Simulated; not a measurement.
Reactions of C2H7FSSi (`C[SiH2]SCF`).

Program: an electronic-structure code. Geometries: PBE0-D4/def2-TZVP. ΔE: electronic, gas phase. CBS: MP2 limit from def2 TZ/QZ plus the TZ coupled-cluster correction, frozen cores. This one scheme is used for every species, atoms too. Functionals use def2-TZVPP. Open shells (•) are unrestricted, without spin–orbit coupling. Spin–orbit coupling would lower the free atoms: a little for C, F, S, Si. Elements past krypton have def2 core potentials. Bonds to Ge, Te, Ti are less sure, by a few kJ/mol each and by 10 to 20 or more in all where they break to atoms, as the def2 sets lack core-valence functions. Scalar relativity is left out up to krypton. Each species was taken in one conformer, which may not be the lowest.

```csv
reaction,PBE-D4 (kJ/mol),CCSD/CBS(def2) (kJ/mol),PBE0-D4 (kJ/mol),MP2/CBS(def2) (kJ/mol),CCSD(T)/CBS(def2) (kJ/mol)
`C[SiH2]SCF` + `[GeH3][SiH]1BO1` → `FCS[SiH3]` + `CB1O[SiH]1[GeH3]`,-12,-9,-12,-7,-8
`C[SiH2]SCF` + `COB(N)F` → `C[SiH2]OB(N)F` + `CSCF`,-78,-95,-83,-97,-93
`C[SiH2]SCF` + `[SiH3][TeH]` → `C[SiH2][Te][SiH3]` + `FCS`,-9,-10,-10,-16,-10
`C[SiH2]SCF` → `FCS[SiH3]` + `[CH2]` (triplet),492,473,484,501,485
`C[SiH2]SCF` + `COB(O)Cl` → `COB(Cl)OC` + `FCS[SiH3]`,101,101,103,110,102
`C[SiH2]SCF` → 2 C• + F• + 7 H• + S• + Si•,4292,4174,4233,4278,4231
`C[SiH2]SCF` + CH₄ → `CCS[SiH2]C` + H–F,-26,-41,-33,-52,-42
`C[SiH2]SCF` + HCl → `FCS[SiH2]Cl` + CH₄,-97,-99,-98,-104,-99
`C[SiH2]SCF` → `FCSC[SiH3]`,108,110,111,112,109
`C[SiH2]SCF` + `[SH][Ti]([Cl])([Cl])[Cl]` → `C[SiH2][S][Ti]([Cl])([Cl])[Cl]` + `FCS`,-20,-21,-21,-31,-25
```

Largest T1 diagnostic: 0.026, for `[SH][Ti]([Cl])([Cl])[Cl]`, so its coupled-cluster energy is less sure.

Wall-clock times of runs on species here (2 to 15 atoms): PBE-D4/def2-TZVPP single point (21 runs), 0.2 to 6.5 s each on 2 to 4 threads, plus one NVIDIA H100 GPU for 3 of the runs; PBE0-D4/def2-TZVP vibrational analysis (13 runs), 1.2 s to 3.7 min each on 2 to 4 threads, plus one NVIDIA H100 GPU for one of the runs. They ran on various AMD EPYC and Arm Neoverse processors (where recorded). Some hosts and some GPUs were shared, so the times are rough. The program was a development build.
